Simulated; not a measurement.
Calculated with an electronic-structure code (gas phase, PBE0-D4/def2-TZVP geometries, no zero-point term in ΔE). CCSD(T)/CBS adds triple-zeta CCSD(T) − MP2 to the extrapolated MP2 energy (def2 sets, frozen cores). Functionals use def2-TZVPP. One conformer a species, not always the lowest. Close contacts that the SMILES don't draw, and that count in the energies: O···B 1.73 Å in `BC(=O)CO`.

Consider the ligand exchange at a B–C bond: `BC(=O)CO` + `Cl[SiH]1N[SiH2]1` → `BN1[SiH2][SiH]1Cl` + `O=CCO`.

`BC(=O)CO`:

```xyz
10

B    -1.208   -0.026    0.138
C     0.086    0.323    1.018
O     0.372    0.749    2.101
C     1.065   -0.103   -0.092
O    -0.005   -0.563   -0.985
H    -1.871   -0.983    0.420
H    -1.772    0.899   -0.388
H     1.628    0.720   -0.537
H     1.721   -0.943    0.137
H    -0.017   -0.073   -1.812
```

`Cl[SiH]1N[SiH2]1`:

Z-matrix (Å, degrees):
```
Si
N 1 1.710
Si 1 2.223 2 50.6
Cl 1 2.057 2 117.4 3 112.8
H 1 1.480 2 118.1 3 -119.3
H 2 1.006 1 140.8 3 -177.2
H 3 1.486 1 123.1 2 98.9
H 3 1.487 1 126.0 2 -96.4
```

`BN1[SiH2][SiH]1Cl`:

Cartesian coordinates in Å:
```
B -0.954 0.793 1.236
N -0.179 0.133 0.265
Si 0.018 -1.476 -0.457
Si 1.144 0.404 -0.839
Cl 0.760 1.649 -2.416
H -0.776 1.961 1.443
H -1.782 0.178 1.851
H -1.101 -1.923 -1.320
H 0.448 -2.551 0.472
H 2.423 0.833 -0.234
```

`O=CCO`:

```xyz
8

O    -1.407    0.948    0.311
C    -0.885   -0.136    0.312
C     0.534   -0.326   -0.123
O     1.127    0.867   -0.509
H    -1.432   -1.043    0.636
H     1.077   -0.798    0.711
H     0.535   -1.063   -0.943
H     0.450    1.550   -0.394
```

```json
{"species": "`BC(=O)CO`", "PBE0-D4 energy (Eh)": "-254.28928"}
{"species": "`Cl[SiH]1N[SiH2]1`", "PBE0-D4 energy (Eh)": "-1096.00184"}
{"species": "`BN1[SiH2][SiH]1Cl`", "PBE0-D4 energy (Eh)": "-1121.44014"}
{"species": "`O=CCO`", "PBE0-D4 energy (Eh)": "-228.89123"}
```

Q: Work out ΔE.

A: ΔE = (-1121.44014) + (-228.89123) − (-254.28928) − (-1096.00184) = -0.04025 Eh = -25.3 kcal/mol. CCSD(T)/CBS gives -26.7 kcal/mol.

Largest T1 diagnostic among the species: 0.014.

Leaving LDA and LC-ωPBE aside and taking each functional with its dispersion term where it has one, the values, not all of them listed here, spread over 5.4 kcal/mol, from BHLYP-D4 to PBE-D4. LDA lies +2.7 kcal/mol from PBE without D4. From PBE to PBE0 (25 % exact exchange), in def2-TZVPP and without D4, ΔE moves by −0.8 kcal/mol.

Wall times of runs on species here (8 to 10 atoms): PBE-D4/def2-TZVPP single point (4 runs), 1.9 to 3.6 s each; LC-wPBE/def2-TZVPP single point (4 runs), 1.9 to 4 s each; PBE0-D4/def2-TZVPP single point (4 runs), 1.9 to 3.9 s each; PBE0-D4/def2-TZVP relaxation (4 runs), 19 to 45 s each; CCSD(T)/def2-TZVPP single point (4 runs), 51 s to 3.3 min each; PBE0-D4/def2-TZVP vibrational analysis (4 runs), 70 s to 3.2 min each. They ran on 2 to 4 threads of Arm Neoverse V1 or Arm Neoverse V2. The hosts were shared with other jobs. The program was a development build.
